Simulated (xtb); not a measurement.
xtb input for triphenyltelluronium tosylate ion pair (C25H22O3STe), SMILES c1cc(C)ccc1S(=O)(=O)[O-].c1ccccc1[Te+](c1ccccc1)c1ccccc1 (of its parts, which are bonded in the computed structure), neutral, multiplicity 1, GFN2-xTB. 

```
$ xtb mol.xyz --gfn 2 --sp --chrg 0 --uhf 0 --json
$ cat mol.xyz
52

C     -1.14248882    -2.91328277     3.82056217
C     -0.55400779    -1.69560562     4.12400417
C     -0.35287883    -0.75564133     3.12873641
C     -0.73855421    -1.03855513     1.82198452
C     -1.32790319    -2.25175991     1.51729213
C     -1.52876119    -3.18796783     2.52028987
Te    -0.34787100     0.42167636     0.33574497
C      1.63723460     0.85173953     0.96013262
C      2.45908785    -0.09387001     1.55180378
C      3.76717482     0.23422816     1.86802343
C      4.25630872     1.49936508     1.58540757
C      3.44244352     2.43790546     0.97160310
C      2.13582656     2.11143714     0.65134825
C     -1.18789136     1.85604482     1.75544428
C     -0.56779254     2.77981841     2.58451939
C     -1.32184795     3.60636630     3.40265886
C     -2.70339545     3.52276428     3.39800979
C     -3.33693140     2.61083464     2.56897595
C     -2.57905691     1.79034173     1.75422853
H     -1.29878473    -3.64594215     4.59867039
H     -0.24992775    -1.47657849     5.13711603
H      0.10154150     0.19929788     3.36250567
H     -1.61880926    -2.47167487     0.50370065
H     -1.98682158    -4.13502861     2.27784184
H      2.07485990    -1.08599100     1.74373774
H      4.40890893    -0.50034494     2.33196777
H      5.27649603     1.75200863     1.83406025
H      3.82779900     3.41986475     0.73862596
H      1.48727231     2.83209686     0.16546466
H      0.51135721     2.85359957     2.59848955
H     -0.82678749     4.31806173     4.04789634
H     -3.28634755     4.16884008     4.03786218
H     -4.41530869     2.54527454     2.55911201
H     -3.05737975     1.07179380     1.09230873
C      1.32779239     0.39052819    -6.95750876
C      0.91242246    -0.16852341    -5.63089044
C      0.79214839     0.65214248    -4.51473457
C      0.39529267     0.12526322    -3.29799583
C      0.12056387    -1.22080921    -3.19372286
C      0.23418089    -2.05467610    -4.28760324
C      0.62953217    -1.52580047    -5.50356965
S     -0.38807331    -1.84799494    -1.60650563
O      0.69264220    -1.39162264    -0.67285221
O     -0.51560565    -3.27295178    -1.67508850
O     -1.62565019    -1.12909477    -1.26834190
H      1.66985041     1.41734568    -6.85956105
H      0.48714179     0.37188538    -7.65056271
H      2.12751964    -0.20728705    -7.39046032
H      1.00998979     1.70705051    -4.60030136
H      0.29885299     0.75437591    -2.41745382
H      0.01323485    -3.10281366    -4.16302836
H      0.72172044    -2.16945790    -6.36637712
```

Log of the run:

```
[banner left out]
          |                Calculation Setup                |
           -------------------------------------------------



           -------------------------------------------------
          |                 G F N 2 - x T B                 |
           -------------------------------------------------

        Reference                      10.1021/acs.jctc.8b01176
      * Hamiltonian:
        H0-scaling (s, p, d)           1.850000    2.230000    2.230000
        zeta-weighting                 0.500000
      * Dispersion:
        s8                             2.700000
        a1                             0.520000
        a2                             5.000000
        s9                             5.000000
      * Repulsion:
        kExp                           1.500000    1.000000
        rExp                           1.000000
      * Coulomb:
        alpha                          2.000000
        third order                    shell-resolved
        anisotropic                    true
        a3                             3.000000
        a5                             4.000000
        cn-shift                       1.200000
        cn-exp                         4.000000
        max-rad                        5.000000


          ...................................................
          :                      SETUP                      :
          :.................................................:
          :  # basis functions                 154          :
          :  # atomic orbitals                 152          :
          :  # shells                           84          :
          :  # electrons                       152          :
          :  max. iterations                   250          :
          :  Hamiltonian                  GFN2-xTB          :
          :  restarted?                      false          :
          :  GBSA solvation                  false          :
          :  PC potential                    false          :
          :  electronic temp.          300.0000000     K    :
          :  accuracy                    1.0000000          :
          :  -> integral cutoff          0.2500000E+02      :
          :  -> integral neglect         0.1000000E-07      :
          :  -> SCF convergence          0.1000000E-05 Eh   :
          :  -> wf. convergence          0.1000000E-03 e    :
          :  Broyden damping             0.4000000          :
          :  net charge                          0          :
          :  unpaired electrons                  0          :
          ...................................................

 iter      E             dE          RMSdq      gap      omega  full diag
   1    -82.4333285 -0.824333E+02  0.636E+00    2.83       0.0  T
   2    -75.9807041  0.645262E+01  0.754E+00    0.05       1.0  T
   3    -84.2256872 -0.824498E+01  0.322E+00    3.54       1.0  T
   4    -84.5499959 -0.324309E+00  0.144E+00    3.50       1.0  T
   5    -84.5636563 -0.136603E-01  0.855E-01    3.71       1.0  T
   6    -84.5680333 -0.437698E-02  0.540E-01    3.46       1.0  T
   7    -84.5752829 -0.724966E-02  0.188E-01    3.58       1.0  T
   8    -84.5756098 -0.326915E-03  0.134E-01    3.58       1.0  T
   9    -84.5759200 -0.310155E-03  0.693E-02    3.60       1.0  T
  10    -84.5760884 -0.168421E-03  0.354E-02    3.57       1.0  T
  11    -84.5761287 -0.402855E-04  0.217E-02    3.57       1.0  T
  12    -84.5761584 -0.296870E-04  0.109E-02    3.57       1.3  T
  13    -84.5761587 -0.345724E-06  0.630E-03    3.57       2.2  T
  14    -84.5761587  0.597745E-08  0.429E-03    3.58       3.2  T
  15    -84.5761598 -0.107304E-05  0.200E-03    3.58       6.9  T
  16    -84.5761599 -0.104427E-06  0.659E-04    3.58      21.0  T
  17    -84.5761599 -0.501448E-08  0.390E-04    3.58      35.6  T

   *** convergence criteria satisfied after 17 iterations ***

         #    Occupation            Energy/Eh            Energy/eV
      -------------------------------------------------------------
         1        2.0000           -0.8314706             -22.6255
       ...           ...                  ...                  ...
        70        2.0000           -0.4134279             -11.2499
        71        2.0000           -0.4085775             -11.1180
        72        2.0000           -0.4066895             -11.0666
        73        2.0000           -0.4052799             -11.0282
        74        2.0000           -0.3973481             -10.8124
        75        2.0000           -0.3924473             -10.6790
        76        2.0000           -0.3779612             -10.2848 (HOMO)
        77                         -0.2465475              -6.7089 (LUMO)
        78                         -0.2427611              -6.6059
        79                         -0.2377575              -6.4697
        80                         -0.2375867              -6.4651
        81                         -0.2339833              -6.3670
[...]
    18   6 C        2.916    -0.027    28.687     8.783
    19   6 C        3.003    -0.026    28.641     8.779
    20   1 H        0.926     0.045     2.379     2.412
    21   1 H        0.926     0.045     2.379     2.412
    22   1 H        0.925     0.061     2.190     2.314
    23   1 H        0.926     0.068     2.112     2.273
    24   1 H        0.926     0.051     2.307     2.375
    25   1 H        0.926     0.063     2.162     2.299
    26   1 H        0.926     0.046     2.368     2.407
    27   1 H        0.926     0.044     2.400     2.423
    28   1 H        0.926     0.044     2.399     2.422
    29   1 H        0.925     0.046     2.377     2.411
    30   1 H        0.925     0.029     2.597     2.520
    31   1 H        0.926     0.035     2.513     2.479
    32   1 H        0.926     0.036     2.500     2.473
    33   1 H        0.926     0.037     2.489     2.467
    34   1 H        0.925     0.046     2.373     2.409
    35   6 C        3.758    -0.115    22.743     6.799
    36   6 C        2.967     0.025    27.447     8.593
    37   6 C        2.926    -0.035    28.883     8.813
    38   6 C        2.972    -0.022    28.550     8.765
    39   6 C        2.972    -0.113    30.854     9.111
    40   6 C        2.952    -0.027    28.673     8.783
    41   6 C        2.927    -0.035    28.864     8.811
    42  16 S        4.112     1.313    98.142    16.674
    43   8 O        1.458    -0.608    25.552     6.813
    44   8 O        0.860    -0.617    26.545     6.908
    45   8 O        1.137    -0.634    26.774     6.946
    46   1 H        0.925     0.049     2.337     2.391
    47   1 H        0.925     0.056     2.242     2.342
    48   1 H        0.925     0.054     2.273     2.358
    49   1 H        0.926     0.045     2.387     2.416
    50   1 H        0.925     0.051     2.309     2.376
    51   1 H        0.926     0.059     2.207     2.323
    52   1 H        0.926     0.049     2.334     2.389

 Mol. C6AA /au·bohr⁶  :      44872.212407
 Mol. C8AA /au·bohr⁸  :    1372524.735626
 Mol. α(0) /au        :        344.657913


Wiberg/Mayer (AO) data.
largest (>0.10) Wiberg bond orders for each atom

 ---------------------------------------------------------------------------
     #   Z sym  total        # sym  WBO       # sym  WBO       # sym  WBO
 ---------------------------------------------------------------------------
     1   6 C    3.988 --     6 C    1.447     2 C    1.431    20 H    0.970
                             4 C    0.106
     2   6 C    3.991 --     3 C    1.446     1 C    1.431    21 H    0.968
                             5 C    0.110
     3   6 C    3.990 --     2 C    1.446     4 C    1.382    22 H    0.941
                             6 C    0.112
     4   6 C    3.975 --     5 C    1.420     3 C    1.382     7 Te   0.943
                             1 C    0.106
     5   6 C    3.986 --     6 C    1.427     4 C    1.420    23 H    0.955
                             2 C    0.110
     6   6 C    3.989 --     1 C    1.447     5 C    1.427    24 H    0.968
                             3 C    0.112
     7  52 Te   4.031 --     8 C    0.969     4 C    0.943    14 C    0.899
                            43 O    0.431    45 O    0.249
     8   6 C    3.975 --     9 C    1.401    13 C    1.395     7 Te   0.969
                            11 C    0.107
     9   6 C    3.989 --    10 C    1.438     8 C    1.401    25 H    0.949
                            12 C    0.111
    10   6 C    3.990 --    11 C    1.440     9 C    1.438    26 H    0.968
                            13 C    0.111
    11   6 C    3.984 --    10 C    1.440    12 C    1.436    27 H    0.970
                             8 C    0.107
    12   6 C    3.989 --    13 C    1.442    11 C    1.436    28 H    0.969
                             9 C    0.111
    13   6 C    3.988 --    12 C    1.442     8 C    1.395    29 H    0.949
                            10 C    0.111
    14   6 C    3.959 --    15 C    1.417    19 C    1.397     7 Te   0.899
                            17 C    0.109
    15   6 C    3.987 --    16 C    1.435    14 C    1.417    30 H    0.962
                            18 C    0.110
    16   6 C    3.990 --    17 C    1.442    15 C    1.435    31 H    0.970
                            19 C    0.111
    17   6 C    3.990 --    16 C    1.442    18 C    1.432    32 H    0.971
                            14 C    0.109
    18   6 C    3.989 --    19 C    1.448    17 C    1.432    33 H    0.969
                            15 C    0.110
    19   6 C    3.990 --    18 C    1.448    14 C    1.397    34 H    0.938
                            16 C    0.111
    20   1 H    0.997 --     1 C    0.970
    21   1 H    0.997 --     2 C    0.968
    22   1 H    0.996 --     3 C    0.941
    23   1 H    0.995 --     5 C    0.955
    24   1 H    0.997 --     6 C    0.968
    25   1 H    0.996 --     9 C    0.949
    26   1 H    0.997 --    10 C    0.968
    27   1 H    0.997 --    11 C    0.970
    28   1 H    0.997 --    12 C    0.969
    29   1 H    0.997 --    13 C    0.949
    30   1 H    0.999 --    15 C    0.962
    31   1 H    0.996 --    16 C    0.970
    32   1 H    0.998 --    17 C    0.971
    33   1 H    0.998 --    18 C    0.969
    34   1 H    0.997 --    19 C    0.938
    35   6 C    3.995 --    36 C    1.028    46 H    0.985    48 H    0.974
                            47 H    0.968
    36   6 C    3.987 --    37 C    1.410    41 C    1.405    35 C    1.028
                            39 C    0.104
    37   6 C    3.990 --    38 C    1.441    36 C    1.410    49 H    0.967
                            40 C    0.108
Note: The following floating-point exceptions are signalling: IEEE_UNDERFLOW_FLAG IEEE_DENORMAL
normal termination of xtb
    38   6 C    3.984 --    37 C    1.441    39 C    1.434    50 H    0.931
                            41 C    0.110
    39   6 C    3.974 --    38 C    1.434    40 C    1.420    42 S    0.741
                            36 C    0.104
    40   6 C    3.988 --    41 C    1.448    39 C    1.420    51 H    0.965
                            37 C    0.108
    41   6 C    3.990 --    40 C    1.448    36 C    1.405    52 H    0.968
                            38 C    0.110
    42  16 S    4.939 --    44 O    1.579    45 O    1.353    43 O    1.234
                            39 C    0.741
    43   8 O    1.996 --    42 S    1.234     7 Te   0.431
    44   8 O    1.873 --    42 S    1.579
    45   8 O    1.916 --    42 S    1.353     7 Te   0.249
    46   1 H    0.997 --    35 C    0.985
    47   1 H    0.996 --    35 C    0.968
    48   1 H    0.997 --    35 C    0.974
    49   1 H    0.997 --    37 C    0.967
    50   1 H    0.997 --    38 C    0.931
    51   1 H    0.996 --    40 C    0.965
    52   1 H    0.997 --    41 C    0.968
 ---------------------------------------------------------------------------

Topologies differ in total number of bonds
Writing topology from bond orders to xtbtopo.mol

molecular dipole:
                 x           y           z       tot (Debye)
 q only:        1.160       2.017       0.714
   full:        0.978       1.623       0.210       4.845
molecular quadrupole (traceless):
                xx          xy          yy          xz          yz          zz
 q only:       -7.399       1.269     -18.590      -7.251      -8.715      25.989
  q+dip:       -7.330       3.676     -15.832      -5.389      -8.284      23.162
   full:       -6.068       1.342     -16.877      -6.710      -7.929      22.945


           -------------------------------------------------
          | TOTAL ENERGY              -83.256355062708 Eh   |
          | GRADIENT NORM               0.000234773059 Eh/α |
          | HOMO-LUMO GAP               3.575949829407 eV   |
           -------------------------------------------------

------------------------------------------------------------------------
------------------------------------------------------------------------
 total:
 SCF:
```

The run converged.
